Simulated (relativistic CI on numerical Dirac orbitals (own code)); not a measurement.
Sensitivity of the levels of Ds18+ to α and to the nuclear radius

Calculated at this level of theory: Dirac-Coulomb-Breit CI, KLI orbitals optimised for each configuration, derivatives by finite differences, unscaled Slater integrals, QED left out (own radial code, finite nucleus).

Configurations in the expansion (outside the closed core [Rn]): 5f⁶, 5f⁵7s, 5f⁴7s². Levels of other configurations are missing.

With x = (α/α₀)² − 1 an excitation energy changes as ω = ω₀ + qx; K = 2q/ω₀ is the relative enhancement. Terms are leading LS components, so labels can repeat. The field-shift factor is F = δν/δ⟨r²⟩ for the transition from the lowest level.

Lowest level 5f⁶ ⁵D0.

```tsv
Level	ω₀ (cm⁻¹)	q (cm⁻¹)	K	F (GHz/fm²)
5f⁶ ⁵D1	35072.4	45170	2.58	24.5
5f⁶ ⁷F2	56149.6	60890	2.17	34.5
5f⁶ ³H6	66041.7	42970	1.3	29
5f⁶ ⁷F3	67638.5	62200	1.84	37
5f⁶ ⁷F4	75469.5	63020	1.67	38.7
5f⁶ ⁷F5	78466.1	59680	1.52	37.9
5f⁶ ⁷F0	81881.0	86660	2.12	49.5
5f⁶ ³F2	94556.5	69360	1.47	44.7
5f⁶ ⁵G6	97933.1	88620	1.81	53.1
5f⁶ ⁷F3	101147.9	78470	1.55	49.5
5f⁶ ⁷F1	102779.1	94580	1.84	56.3
5f⁶ ⁷F4	107967.6	82580	1.53	52.3
5f⁶ ⁷F5	110219.6	86370	1.57	54.2
```

At this charge energies of transitions that change n are usually good to better than 1 %, and those within a shell (Δn = 0) to a few per cent. Terms inside the open d or f shell come out 10 to 20 % too wide with unscaled integrals.
